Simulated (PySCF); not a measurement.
Geometries of 3 isomers of C2H9NSi2, from PySCF, PBE0-D3(BJ)/def2-SVP geometry optimisation, gas phase. One conformer each, no zero-point energy, no frequencies.

Question: Which is lowest in electronic energy at this level?
A.
```xyz
14
angstrom
C      0.321   -1.317    0.063
C      1.308   -0.161    0.320
Si     0.571    1.422   -0.412
N     -1.121    1.016   -0.273
Si    -1.440   -0.634    0.198
H      0.443   -1.702   -0.965
H      0.497   -2.171    0.737
H      2.315   -0.380   -0.073
H      1.427    0.005    1.405
H      0.939    2.649    0.364
H      1.005    1.662   -1.828
H     -1.860    1.687   -0.447
H     -2.405   -1.324   -0.717
H     -2.002   -0.753    1.584
```
B.
```xyz
14
angstrom
C     -1.041   -0.270   -0.221
N     -0.371    1.019   -0.239
Si     1.240    1.161    0.395
C      1.908   -0.558    0.009
Si     0.343   -1.598   -0.206
H     -1.708   -0.414    0.652
H     -1.670   -0.406   -1.120
H     -0.979    1.823   -0.346
H      1.949    2.290   -0.284
H      1.337    1.412    1.875
H      2.475   -0.532   -0.936
H      2.569   -0.953    0.794
H      0.154   -2.555    0.929
H      0.352   -2.385   -1.479
```
C.
```xyz
14
angstrom
C     -2.253    0.035    0.971
N     -1.136   -0.134    0.412
Si    -0.474    0.821   -0.906
C      1.190    1.457   -0.334
Si     2.183    0.191    0.653
H     -2.991    0.817    0.685
H     -2.566   -0.616    1.810
H     -0.298   -0.103   -2.066
H     -1.398    1.939   -1.307
H      1.775    1.769   -1.216
H      1.050    2.354    0.293
H      1.618    0.025    2.024
H      2.191   -1.132   -0.042
H      3.601    0.654    0.785
```

Answer: A. That is `C1C[SiH2]N[SiH2]1`, 18.7 kcal/mol below the next.

| SMILES | atoms numbered as above | E (Eh) | relative (kcal/mol) | relative (kJ/mol) | dipole (D) |
| --- | --- | --- | --- | --- | --- |
| C1C[SiH2]N[SiH2]1 | [CH2:1]1[CH2:2][SiH2:3][NH:4][SiH2:5]1 | -714.74225 | 0.0 | 0.0 | 0.06 |
| C1N[SiH2]C[SiH2]1 | [CH2:1]1[NH:2][SiH2:3][CH2:4][SiH2:5]1 | -714.71250 | 18.7 | 78.1 | 0.69 |
| C=N[SiH2]C[SiH3] | [CH2:1]=[N:2][SiH2:3][CH2:4][SiH3:5] | -714.67153 | 44.4 | 185.7 | 1.78 |

As drawn, the lowest has an N–H bond, which the highest lacks; the highest has a C=N bond, which the lowest lacks.

Timing: 3 timed runs behind this (PBE0-D3(BJ)/def2-SVP geometry optimisation; inputs of 14 atoms) took 32 to 62 s of wall time each, on one thread of Intel Xeon 6975P-C (where recorded). Some hosts were shared with other jobs.
